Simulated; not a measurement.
## A barrier at the coupled-cluster level

Start structure (C$_{2}$H$_{6}$ClGa, closed shell), relaxed at PBE0-D4/def2-TZVP:

Ga1  (-0.219, 0.371, -0.280)
C2  (1.170, 1.023, 0.933)
C3  (-0.916, -1.425, -0.613)
H4  (-0.548, -2.151, 0.113)
Cl5  (-1.168, 1.910, -1.485)
H6  (0.827, 0.937, 1.968)
H7  (2.078, 0.423, 0.838)
H8  (1.403, 2.067, 0.728)
H9  (-0.618, -1.748, -1.614)
H10  (-2.007, -1.409, -0.587)
(Å)

The step: C₂H₆ClGa ([CH3][Ga]([CH3])[Cl]) → CH₂ClGa ([CH2][Ga][Cl]) + CH₄; bonds formed: C2–H4; bonds broken: Ga1–C2, C3–H4. Basis: def2-TZVPP and def2-QZVPP; cores frozen in the correlated methods. Filled d shells of the heavier atoms are correlated. The def2 sets are not built for correlating such inner shells, so the correlated values are less sure here. Extrapolation: Hartree–Fock as exp(−7.88 √X), correlation as X^−2.97. Energies below are by CCSD(T) at an estimated basis limit (MP2 extrapolated from triple and quadruple zeta, plus CCSD(T) − MP2 in triple zeta).

Task: What are the electronic barrier and the energy of the step, from the start structure to the end structure? (Judge from chemistry; the value comes from the calculation.)

Result: Computed: Barrier 3.786 eV; step energy 2.513 eV (uphill); reverse barrier, their difference, 1.273 eV. Barrier and step energy count from the start structure, the reverse barrier from the end structure.

The saddle point: One imaginary mode of 1538i cm⁻¹.
```json
{"pair": "C2–H4", "start (Å)": "3.70", "saddle (Å)": "1.38", "end (Å)": "1.09"}
{"pair": "Ga1–C2", "start (Å)": "1.96", "saddle (Å)": "2.26", "end (Å)": "3.16"}
{"pair": "C3–H4", "start (Å)": "1.09", "saddle (Å)": "1.58", "end (Å)": "2.97"}
```

Zero-point energy (harmonic, PBE0-D4): ZPE is 1.975 eV at the start and 1.833 eV at the saddle, so the barrier goes from 3.786 to 3.644 eV.

The T1 diagnostic stays at or below 0.015. The restricted Hartree–Fock reference is unstable towards an unrestricted one at one or more of these structures. The start structure is not quite a true minimum (one mode of 32i cm⁻¹).

Labels in which every atom is bracketed show which atoms are joined, not bond orders.

For scale, one of the runs: CCSD(T)/def2-TZVPP, 236 basis functions, launched by `dft run in.yaml --threads 4 --pin off --events-out ev --progress --plain --max-ram 9574MiB`. Hardware: 4 CPU threads of an Arm Neoverse V2, shared host. Wall time 2.4 min; peak host memory 4.2 GiB.
